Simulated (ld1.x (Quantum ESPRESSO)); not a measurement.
## U (Z = 92): excitation energies, all-electron against TM

```
Element                 : uranium (U)
Generator               : ld1.x (Quantum ESPRESSO) 7.5
Type                    : norm-conserving Troullier–Martins (Kleinman–Bylander form)
Functional              : PW91
Relativity              : scalar-relativistic
Frozen core             : [Xe] 4f14 5d10
Valence charge          : 14
Reference configuration : 5f3 6s2 6p6 6d0 7s0 7p0 (charge +3)
Partial waves           : 6s (bound): rc 2.55 bohr; 6p (bound): rc 1.75 bohr; 6d (bound, empty): rc 3.60 bohr; 5f (bound): rc 1.25 bohr
Local potential         : all-electron potential smoothed inside 3.45 bohr (lloc = -1)
Core correction         : none
```

Energies are relative to the spin-unpolarised reference configuration 5f3 6s2 6p6 6d0 7s0 7p0; without spin polarisation the order of configurations can differ from experiment.

| valence configuration | charge | ΔE all-electron (eV) | error AE − PS (meV) |
| --- | --- | --- | --- |
| 5f3 6s2 6p6 6d1 7s2 7p0 | 0 | -37.055 | -3410 |
| 5f3 6s2 6p6 6d1 7s1 7p0 | +1 | -30.302 | -2210 |
| 5f3 6s2 6p6 6d1 7s0 7p0 | +2 | -18.219 | -31 |
| 5f3 6s1 6p6 6d1 7s2 7p0 | +1 | 15.831 | -6018 |
| 5f3 6s2 6p6 6d1 7s1 7p1 | 0 | -33.845 | -2130 |
| 5f3 6s2 6p6 6d1.5 7s1.5 7p0 | 0 | -36.083 | -2452 |

Problem. What are ΔE and the potential's error for 5f3 6s2 6p6 6d1 7s0 7p2?

Solution. ΔE = -30.445 eV all-electron; the error (AE − PS) is -698 meV.

These tests converged, but a pseudo level misses the all-electron one widely, so the file describes the atom poorly there or has found another state: 5f3 6s2 6p6 6d1 7s2 7p0: 5f by 1.7 eV (a node warning on the way); 5f3 6s2 6p6 6d1 7s0 7p0: empty 7s by 2.7 eV; 5f3 6s1 6p6 6d1 7s2 7p0: 5f by 3.3 eV; 5f3 6s2 6p6 6d1 7s1 7p1: 7s by 1.2 eV; 5f3 6s2 6p6 6d1.5 7s1.5 7p0: 5f by 1.1 eV. ld1.x printed “convergence not achieved” for 7 of the counted tests; their residual had stalled under 1e-8, short of the target of 1e-14.

Timing: the run behind this took 6.7 s of wall time on one thread (processor not recorded).
